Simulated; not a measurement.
Reactions of FH₇N₂Si₂, SMILES `N[SiH2][SiH](N)F`.

Program: an electronic-structure code. Geometries: PBE0-D4/def2-TZVP. ΔE: electronic, gas phase. CCSD(T)/CBS is the MP2 limit (def2-TZVPP, def2-QZVPP) plus CCSD(T) − MP2 in def2-TZVPP, frozen cores. This one scheme is used for every species, atoms too. For atomizations the MP2-based limit and the directly extrapolated one differ by several kJ/mol either way, and by 10 to 25 for some Ge, Se and Sn compounds, so smaller differences from it don't rank the levels. Open shells (•) are unrestricted, without spin–orbit coupling. Spin–orbit coupling would lower the free atoms: a little for F, Si. Each species was taken in one conformer, which may not be the lowest.

Question: Order these by ΔE at CCSD(T)/CBS, lowest first. (Best estimate.)
A. `N[SiH2][SiH](N)F` + `C[SiH](N)CN` → `C[SiH](F)[SiH2]N` + `NC[SiH](N)N`
B. `N[SiH2][SiH](N)F` + `N[SiH](O)S[SiH3]` → `N[Si@H](F)S[Si@@H](N)O` + `N[SiH2][SiH3]`
C. `N[SiH2][SiH](N)F` → `N[SiH3]` + `N[Si]F`
D. `N[SiH2][SiH](N)F` + `[NH2][Al]([OH])[F]` → `N[SiH2][Al]([NH2])[F]` + `N[SiH](O)F`
E. `N[SiH2][SiH](N)F` + `C[Si](N)(O)F` → `N[SiH2][SiH2]N` + `N[Si](O)(F)CF`
F. `N[SiH2][SiH](N)F` + `C[SiH2]O` → `C[SiH2]O[SiH2]N` + `N[SiH2]F`
G. `N[SiH2][SiH](N)F` → F• + 7 H• + 2 N• + 2 Si•
H. `N[SiH2][SiH](N)F` + `N[SiH](Cl)CCl` → `N[SiH2]C[SiH](N)Cl` + `N[SiH](F)Cl`

Answer: H (-2.27 eV), F (-1.52 eV), B (-0.30 eV), D (+0.01 eV), A (+0.12 eV), C (+1.26 eV), E (+2.84 eV), G (+42.76 eV).

Largest T1 diagnostic: 0.014, for `N[Si]F`.

Wall times of runs on species here (5 to 15 atoms): PBE0-D4/def2-TZVPP single point (21 runs), 0.6 to 7.5 s each on 2 to 4 threads, plus one NVIDIA H100 GPU for 2 of the runs; PBE0-D4/def2-TZVP vibrational analysis (14 runs), 15 s to 3.5 min each on 2 to 4 threads. They ran on various AMD EPYC, Arm Neoverse and Intel Xeon processors (where recorded). Some hosts and some GPUs were shared, so the times are rough. The program was a development build.
